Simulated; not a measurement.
Two isomers of C2H6BNOS: A = `C=C(N)SBO`, B = `CSC(=N)BO`.

Program: an electronic-structure code. Geometries: PBE0-D4/def2-TZVP. ΔE: electronic, gas phase. CBS: MP2 limit from def2 TZ/QZ plus the TZ coupled-cluster correction, frozen cores. Functionals use def2-TZVPP. B3LYP here is the variant with VWN-RPA as its local correlation; programs differ in this. Each species was taken in one conformer, which may not be the lowest.

A:

Z-matrix (Å, degrees):
```
C
C 1 1.331
H 1 1.080 2 120.9
H 1 1.085 2 120.9 3 -179.4
N 2 1.404 1 124.3 3 172.7
S 2 1.771 1 120.9 3 -4.8
H 5 1.012 2 112.9 1 134.5
H 5 1.012 2 112.8 1 7.8
B 6 1.827 2 103.4 1 132.2
O 9 1.341 6 124.9 2 6.1
H 9 1.195 6 114.6 2 -174.2
H 10 0.976 9 111.4 6 5.4
```

B:

Z-matrix (Å, degrees):
```
C
S 1 1.800
H 1 1.090 2 105.2
H 1 1.088 2 111.7 3 118.0
H 1 1.089 2 111.6 3 -117.9
C 2 1.749 1 104.8 3 179.9
B 6 1.602 2 124.9 1 0.1
N 6 1.277 2 122.0 1 -179.9
O 7 1.335 6 114.4 2 -180.0
H 7 1.193 6 126.0 2 0.1
H 8 1.020 6 114.7 2 -0.0
H 9 0.978 7 107.1 6 0.0
```

**Question.** Which isomer does CCSD(T)/CBS put lower? Give the gap. (Estimate.)

**Answer.** Computed: A, by 15.5 kcal/mol.

**Question.** Give E(B) − E(A) in kcal/mol with ωB97M-V, MP2/def2-TZVPP, CCSD/def2-TZVPP, B3LYP, PBE-D4, B2PLYP, PBE0-D4. (Best estimate.)

**Answer.** The calculation gave: ωB97M-V 15.6, MP2/def2-TZVPP 16.6, CCSD/def2-TZVPP 15.4, B3LYP 14.6, PBE-D4 15.1, B2PLYP 15.0, PBE0-D4 16.5. None reverses the order clearly.

Largest T1 diagnostic: 0.015.

From PBE to PBE0 (25 % exact exchange), in def2-TZVPP and without D4, E(B) − E(A) moves by +1.5 kcal/mol. The D4 term adds +0.7 kcal/mol with B3LYP and +0.4 kcal/mol with PBE0; it sums over pairs of atoms, weighted by their polarisabilities, and B3LYP, whose exchange is more repulsive, gets the larger term.

Wall-clock times of runs on species here (12 atoms): PBE-D4/def2-TZVPP single point (2 runs), 2.9 to 3.1 s each; PBE0-D4/def2-TZVPP single point (2 runs), 3.2 to 3.9 s each; B97M-V/def2-TZVPP single point, 8 s; PBE0-D4/def2-TZVP relaxation (2 runs), 29 to 43 s each; PBE0-D4/def2-TZVP vibrational analysis, 3.8 min; CCSD(T)/def2-TZVPP single point (2 runs), 2.9 to 5.2 min each. They ran on 4 threads of Arm Neoverse V1 or Intel Xeon Platinum 8375C. The hosts were shared, so the times are rough. The program was a development build.
